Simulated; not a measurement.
Reaction (formal exchange of groups at a C–F bond): `FCO[SiH3]` + `[ZnH2]` → `[SiH3]O[CH2][ZnH]` + H–F

Gas-phase electronic energies from the program, PBE0-D4/def2-TZVP geometries. CCSD(T)/CBS is the MP2 limit (def2-TZVPP, def2-QZVPP) plus CCSD(T) − MP2 in def2-TZVPP, frozen cores. This one scheme is used for every species. DFT in def2-TZVPP. Scalar relativity is left out up to krypton. Each species was taken in one conformer, which may not be the lowest.

`FCO[SiH3]`:

```xyz
9

F     0.374   -1.224   -1.505
C     0.524   -1.244   -0.135
O    -0.435   -0.472    0.465
Si   -0.569    1.169    0.255
H     0.398   -2.278    0.196
H     1.536   -0.877    0.075
H     0.792    1.769    0.243
H    -1.351    1.656    1.414
H    -1.268    1.501   -1.009
```

`[ZnH2]`:

Z-matrix (Å, degrees):
```
Zn
H 1 1.544
H 1 1.544 2 180.0
```

`[SiH3]O[CH2][ZnH]`:

Cartesian coordinates in Å:
```
Si -0.234 0.124 -1.761
O -0.131 -0.546 -0.264
C 0.168 0.286 0.867
Zn 0.215 -0.877 2.452
H -0.552 -0.975 -2.704
H 1.053 0.772 -2.140
H -1.301 1.164 -1.804
H -0.591 1.074 0.967
H 1.129 0.797 0.715
H 0.243 -1.819 3.672
```

H–F:

Cartesian coordinates in Å:
```
F 0.194 -0.277 -0.312
H -0.194 0.277 0.312
```

CCSD(T)/CBS gives -0.23 eV.

Question: Another level gave -0.10 eV. Which?
A. B97M-V/def2-TZVPP
B. PBE0-D4/def2-TZVPP
C. revPBE-D4/def2-TZVPP
D. ωB97X-V/def2-TZVPP

Answer: B. PBE0-D4 -0.10, ωB97X-V -0.01, B97M-V 0.06, revPBE-D4 -0.14 eV.

Question: What do rigid-rotor, harmonic-oscillator terms from PBE0-D4/def2-TZVP frequencies (298.15 K, 1 bar) make of the CCSD(T)/CBS value? (Estimate.)

Answer: the program gave: ΔZPE = -0.01 eV, ΔH = -0.21 eV, ΔS = 10 J/(mol·K), ΔG = -0.24 eV. Modes under 50 cm⁻¹ make the entropy rough.

Largest T1 diagnostic among the species: 0.016.

At CCSD(T), def2-SVP lies +0.27 eV from the extrapolated value and def2-TZVPP +0.08 eV. Leaving LDA and LC-ωPBE aside and taking each functional with its dispersion term where it has one, the values spread over 0.21 eV, from revPBE-D4 to B97M-V.

CCSD(T)/CBS has its own doubt, a few kJ/mol, so smaller differences from it don't rank the levels.

Wall times of runs on species here (2 to 10 atoms): CCSD(T)/def2-QZVPP single point, 0.75 s on 2 threads; PBE-D4/def2-TZVPP single point (4 runs), 0.2 to 2.9 s each on 2 to 4 threads; CCSD(T)/def2-SVP single point (2 runs), 0.15 to 3.5 s each on 2 threads; B97M-V/def2-TZVPP single point (4 runs), 0.45 to 11 s each on 2 to 4 threads; MP2/def2-QZVPP single point, 22 s on 2 threads; PBE0-D4/def2-TZVP vibrational analysis (4 runs), 1.2 s to 2.2 min each on 2 to 4 threads. They ran on Arm Neoverse V1 or Arm Neoverse V2 (where recorded). Some hosts were shared with other jobs. The program was a development build.
